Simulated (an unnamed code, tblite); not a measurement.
Isomers of Te$_{5}$Pb$_{6}$ (singlet), found by a short tight-binding search and relaxed with PBE-D4/def2-SVP in the unnamed code.

In the def2 sets Pb, Te take a core potential; there is no spin–orbit coupling. The xTB rows come from tblite.

Other spin states weren't relaxed.

A:

```xyz
11

Pb   -1.562   -1.007   -2.337
Pb   -0.756    3.598   -0.694
Pb    0.576   -3.209    0.056
Pb    2.823   -0.053    0.954
Pb    1.977    2.273   -1.313
Pb   -1.455   -0.035    1.692
Te   -2.666    1.323   -0.879
Te   -2.358   -2.629    0.095
Te    0.878    2.337    1.573
Te    1.509   -0.762   -1.790
Te    1.036   -1.835    2.643
```

B:

Cartesian coordinates in Å:
```
Pb -2.203 2.883 -0.339
Pb -1.271 1.350 2.253
Pb 2.522 1.182 -1.076
Pb 2.384 -1.763 1.324
Pb -1.017 -2.874 -0.066
Pb -1.096 0.134 -2.612
Te 1.692 1.182 1.757
Te 0.218 2.793 -2.131
Te 1.341 -1.646 -1.730
Te -2.663 -0.205 0.031
Te 0.092 -3.036 2.590
```

Estimate their order by electronic energy at PBE0-D4/def2-SVP, counted from the lowest.

A (0.00) < B (0.05), in eV.

Do the other levels pick the same lowest one?

Not GFN1-xTB, GFN2-xTB. Energies above each level's lowest (eV):

| level | A | B |
| --- | --- | --- |
| GFN1-xTB | 0.11 | 0.00 |
| GFN2-xTB | 0.15 | 0.00 |
| PBE-D4/def2-SVP | 0.00 | 0.08 |
| r2SCAN-D4/def2-SVP | 0.00 | 0.01 |
| PBE0-D4/def2-SVP | 0.00 | 0.05 |
Point groups (tolerance 0.1 Å): A not assigned, B not assigned. Lower isomers may exist.

Time and hardware: timed runs behind this (inputs of 11 atoms) on Intel Xeon at 2.7 GHz. For example: PBE0-D4/def2-SVP single point in the unnamed code (2 runs), 40 to 57 s each on 4 threads. The times give a sense of scale. The hosts were shared, and the unnamed code was a development build.
